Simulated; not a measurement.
The numbers below are computed, except where a source is named.
Correlation energies from several functionals, in hartree. Species: Mg [Ne] 3s2; Ac2+ [Rn] 7s1; Ra+ [Rn] 7s1. Level of theory: non-relativistic Kohn-Sham, exchange-only PBE, spin-polarised, spherical densities, point nucleus (a radial shooting solver on a logarithmic mesh with Libxc functionals). Every spin shell is full or empty, so the densities are truly spherical. Functionals are evaluated on that one density, not self-consistently.

functional	Mg	Ac2+	Ra+
PW92	-0.88652	-9.2106	-9.1456
VWN5	-0.89063	-9.2470	-9.1818
PZ	-0.88393	-9.2217	-9.1564
Wigner	-0.60409	-4.6886	-4.6784
PBE	-0.40739	-5.4361	-5.4029
PBEsol	-0.48189	-6.0799	-6.0428
LYP	-0.46019	-4.7562	-4.7311
P86	-0.46200	-6.1139	-6.0762
AM05	-0.79693	-8.6935	-8.6300
OP (B88)	-0.44292	-4.6673	-4.6411
TPSS	-0.41205	-5.4318	-5.3988
revTPSS	-0.42551	-5.4757	-5.4435
SCAN	-0.41010	-5.4742	-5.4374
r2SCAN	-0.41321	-5.4949	-5.4580
Tao-Mo	-0.36729	-5.3191	-5.2848

Cost: 3 timed runs behind this took 0.11 to 0.29 s of wall time each, on one thread (processor not recorded).
